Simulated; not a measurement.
Results of a calculation; reference values are marked as such.
The mean radii <r> (bohr) of the occupied orbitals of an atom or ion are listed with their occupations. Level of theory: scalar-relativistic Kohn-Sham, r2SCAN, spin-unpolarised, spherical densities, finite nucleus; meta-GGA in the generalised Kohn-Sham scheme; Fermi nuclear charge, rms radius of each element as measured or else 0.836 A^(1/3) + 0.57 fm (a radial shooting solver on a logarithmic mesh with Libxc functionals).

| orbital | occ. | <r> |
|---|---|---|
| 1s | 2 | 0.01161 |
| 2s | 2 | 0.04869 |
| 2p | 6 | 0.04691 |
| 3s | 2 | 0.1260 |
| 3p | 6 | 0.1328 |
| 3d | 10 | 0.1217 |
| 4s | 2 | 0.2701 |
| 4p | 6 | 0.2955 |
| 4d | 10 | 0.3054 |
| 4f | 14 | 0.2945 |
| 5s | 2 | 0.5469 |
| 5p | 6 | 0.6206 |
| 5d | 10 | 0.7112 |
| 6s | 2 | 1.168 |
| 6p | 6 | 1.431 |
| 5f | 11 | 0.9480 |
| 7s | 1 | 2.603 |

Name the element and its charge.

Answer. Z = 102, nobelium, charge +4: No4+ in [Rn] 5f11 7s1. The 1s radius gives Z: for a bare nucleus <r> = (2 gamma + 1)/(2Z) with gamma = sqrt(1 - (Z/c)^2), 0.01145 bohr for Z = 102, and screening makes it slightly larger (0.01161 here). The occupations add up to 98, and the charge is Z minus that.

Run time: the calculation behind this needed 0.16 s of wall time on one thread (processor not recorded).
